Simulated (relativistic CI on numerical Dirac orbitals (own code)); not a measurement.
**Energy levels of Rf86+**

Calculated at this level of theory: Dirac-Coulomb-Breit CI, orbitals from a KLI potential per configuration, model QED (radiative potential, 1s self-energy scaled to tabulated hydrogen-like ionisation energies), unscaled Slater integrals (own radial code, finite nucleus).

Configurations in the expansion (outside the closed core [Ne]): 3s²3p⁶, 3s²3p⁵3d, 3s3p⁶3d, 3s²3p⁵4s, 3s²3p⁵4p, 3s²3p⁵4d, 3s²3p⁵4f, 3s3p⁶4s, 3p⁶3d², 3p⁵3d³, 3p⁵3d²4s, 3p⁵3d²4p, 3p⁵3d²4d, 3p⁵3d²4f, 3p⁶3d4s, 3p⁵3d4s², 3p⁵3d4s4p, 3p⁵3d4s4d, 3p⁵3d4s4f. Double excitations out of closed p, d and f shells are left out; levels of such configurations are missing from the list, as are those of other unlisted configurations, and high levels can miss mixing partners.

| No. | Configuration | Term | J | E (eV) | % | Next component (%) | Landé g | Lifetime (s) |
| --- | --- | --- | --- | --- | --- | --- | --- | --- |
| 1 | 3s²3p⁶ | ¹S | 0 | 0.00 | 100 |  |  |  |
| 2 | 3s²3p⁵3d | ³P° | 0 | 372.80 | 100 |  |  |  |
| 3 | 3s²3p⁵3d | ³P° | 1 | 392.41 | 59 | 37 ³D° | 1.083 | 2.86e-11 |
| 4 | 3s²3p⁵3d | ³F° | 3 | 393.92 | 54 | 39 ¹F° | 1.039 | 1.35e-01 |
| 5 | 3s²3p⁵3d | ³D° | 2 | 401.64 | 53 | 19 ¹D° | 1.041 | 1.74e-04 |
| 6 | 3s²3p⁵3d | ³F° | 4 | 759.85 | 100 |  | 1.223 | 3.67e-09 |
| 7 | 3s²3p⁵3d | ¹D° | 2 | 769.44 | 47 | 42 ³P° | 1.184 | 3.36e-09 |
| 8 | 3s²3p⁵3d | ³D° | 3 | 786.09 | 71 | 27 ¹F° | 1.211 | 3.18e-09 |
| 9 | 3s²3p⁵3d | ¹P° | 1 | 831.51 | 59 | 26 ³P° | 1.028 | 1.79e-13 |
| 10 | 3s²3p⁵3d | ³F° | 2 | 2316.01 | 74 | 20 ¹D° | 0.735 | 1.48e-11 |
| 11 | 3s²3p⁵3d | ³D° | 1 | 2376.05 | 48 | 37 ¹P° | 0.810 | 1.37e-14 |
| 12 | 3s²3p⁵3d | ³P° | 2 | 2697.23 | 47 | 36 ³D° | 1.262 | 1.47e-11 |
| 13 | 3s3p⁶3d | ³D | 1 | 2702.37 | 100 |  | 0.474 | 8.24e-15 |
| 14 | 3s²3p⁵3d | ³F° | 3 | 2704.62 | 44 | 34 ¹F° | 1.082 | 1.46e-11 |
| 15 | 3s3p⁶3d | ³D | 2 | 2714.35 | 64 | 36 ¹D | 1.075 | 8.11e-15 |
| 16 | 3s3p⁶3d | ³D | 3 | 3078.93 | 100 |  | 1.305 | 8.18e-15 |
| 17 | 3s3p⁶3d | ¹D | 2 | 3102.29 | 64 | 36 ³D | 1.036 | 8.23e-15 |
| 18 | 3s²3p⁵4s | ³P° | 2 | 5009.51 | 100 |  | 1.474 | 1.60e-12 |
| 19 | 3s²3p⁵4s | ¹P° | 1 | 5016.12 | 66 | 34 ³P° | 1.137 | 5.17e-15 |
| 20 | 3s²3p⁵4p | ³P | 1 | 5156.64 | 50 | 30 ³S | 1.477 | 9.09e-15 |
| 21 | 3s²3p⁵4p | ³D | 2 | 5158.73 | 50 | 33 ¹D | 1.139 | 9.09e-15 |
| 22 | 3p⁶3d² | ³F | 2 | 5430.44 | 69 | 26 ¹D | 0.761 |  |
| 23 | 3p⁶3d² | ³P | 0 | 5471.43 | 63 | 37 ¹S |  |  |
| 24 | 3p⁶3d² | ³F | 3 | 5801.31 | 100 |  | 1.056 |  |
| 25 | 3p⁵3d³ | ³D° | 2 | 5809.75 | 28 | 16 ³F° | 1.051 |  |
| 26 | 3p⁶3d² | ³P | 2 | 5818.22 | 50 | 26 ¹D | 1.144 |  |
| 27 | 3p⁵3d³ | ³P° | 1 | 5821.86 | 25 | 23 ³D° | 1.025 |  |
| 28 | 3p⁶3d² | ¹G | 4 | 5822.36 | 77 | 23 ³F | 1.029 |  |
| 29 | 3p⁵3d³ | ³F° | 3 | 5824.48 | 26 | 19 ³G° | 1.037 |  |
| 30 | 3p⁵3d³ | ³P° | 0 | 5825.32 | 52 | 39 ⁵D° |  |  |
| 31 | 3p⁶3d² | ³P | 1 | 5828.06 | 100 |  | 1.476 |  |
| 32 | 3s²3p⁵4p | ¹P | 1 | 5909.19 | 56 | 37 ³S | 1.307 | 1.60e-14 |
| 33 | 3s²3p⁵4p | ³D | 3 | 5909.32 | 100 |  | 1.312 | 1.59e-14 |
| 34 | 3s²3p⁵4p | ³P | 2 | 5918.96 | 67 | 33 ¹D | 1.312 | 1.55e-14 |
| 35 | 3s²3p⁵4p | ¹S | 0 | 5952.72 | 65 | 35 ³P |  | 1.72e-14 |
| 36 | 3s²3p⁵4d | ³P° | 0 | 6081.79 | 100 |  |  | 7.21e-14 |
| 37 | 3s²3p⁵4d | ³P° | 1 | 6089.28 | 57 | 38 ³D° | 1.072 | 9.94e-15 |
| 38 | 3s²3p⁵4d | ³F° | 3 | 6089.46 | 53 | 40 ¹F° | 1.043 | 7.22e-14 |
| 39 | 3s²3p⁵4d | ³D° | 2 | 6095.84 | 54 | 19 ¹D° | 1.049 | 7.10e-14 |
| 40 | 3p⁵3d³ | ⁵F° | 3 | 6164.99 | 38 | 23 ³D° | 1.230 |  |
| 41 | 3p⁵3d³ | ⁵G° | 4 | 6173.10 | 33 | 23 ³F° | 1.160 |  |
| 42 | 3p⁵3d³ | ³P° | 2 | 6176.56 | 22 | 21 ⁵S° | 1.347 |  |
| 43 | 3p⁵3d³ | ³H° | 6 | 6181.77 | 41 | 27 ³I° | 1.079 |  |
| 44 | 3p⁵3d³ | ⁵D° | 2 | 6183.46 | 39 | 23 ³F° | 1.206 |  |
| 45 | 3p⁵3d³ | ³G° | 5 | 6184.07 | 34 | 33 ³H° | 1.110 |  |

Energies count from the lowest computed level; ° marks odd parity; lifetimes are radiative, by E1, M1, E2, M2, E3 decay to levels of this space only; some are left blank where a channel outside the calculation adds to the decay or the decay crosses a small, uncertain gap.

The mean weight of the leading LS term, summed over parents, in these 45 levels is 62 %, and that of the leading jj configuration (from the same eigenvectors) 100 %, so jj coupling describes them better and the LS labels are nominal.

At this charge energies of transitions that change n are usually good to better than 1 %, and those within a shell (Δn = 0) to a few per cent.

LS names give the leading component of a level, which can be under half, so a name can repeat, a term be missing and a line seem to break the LS rules.

Run time: the run behind this needed 1.3 s on one thread of Intel Xeon 6975P-C (Granite Rapids). The host was shared with other jobs, which can slow a run.
